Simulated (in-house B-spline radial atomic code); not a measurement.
# Ionising the fermium ion Fm⁶⁺ with different functionals

Computed with an all-electron radial atomic-structure program (B-spline basis): four-component Dirac-Coulomb Hamiltonian, Fermi nucleus of rms radius 5.88517 fm, spin-restricted, spherical fractional occupations for the functionals. The ionisation energy is the difference of two self-consistent energies, [Rn] 5f8 → [Rn] 5f7, without Breit or QED terms; ε is the level of the shell that loses the electron (mean over j). The electron is taken from both j subshells in proportion to 2j + 1, so the result is a j average, not the step between ground levels.

Hybrids are left out here: with spherical fractional occupations of an open shell their exact exchange keeps a self-interaction that integer-occupation calculations don't have.

```
           method  rung  ΔSCF (eV)  -ε(5f) (eV)
         LDA VWN5   LDA      98.23        88.30
 relativistic LDA   LDA      98.47        88.53
         LDA PW92   LDA      98.22        88.29
LDA exchange-only   LDA      96.23        86.32
              PBE   GGA      97.97        88.03
           PBEsol   GGA      98.01        88.07
             BLYP   GGA      97.66        87.73
             RPBE   GGA      97.93        87.99
             PW91   GGA      98.05        88.11
             BP86   GGA      98.05        88.12
             AM05   GGA      98.05        88.11
             OLYP   GGA      98.61        88.63
```

Question: How do they compare with the NIST value?

Answer: NIST lists 93 eV ± 2 (tabulated theory, ground level to ground level). Errors run from +3.23 to +5.61 eV. The correlated functionals all miss on the same side by more than they spread, so the cause is common to them (Breit-QED terms, spin polarisation, the choice among j levels, multiplet and fine-structure energies, or a listed next ion that isn't the cheapest removal here) and closeness doesn't rank the functionals.

Cost: 12 timed runs behind this needed 2.1 to 2.4 s of wall time each (median 2.1 s), on one thread (processor not recorded).
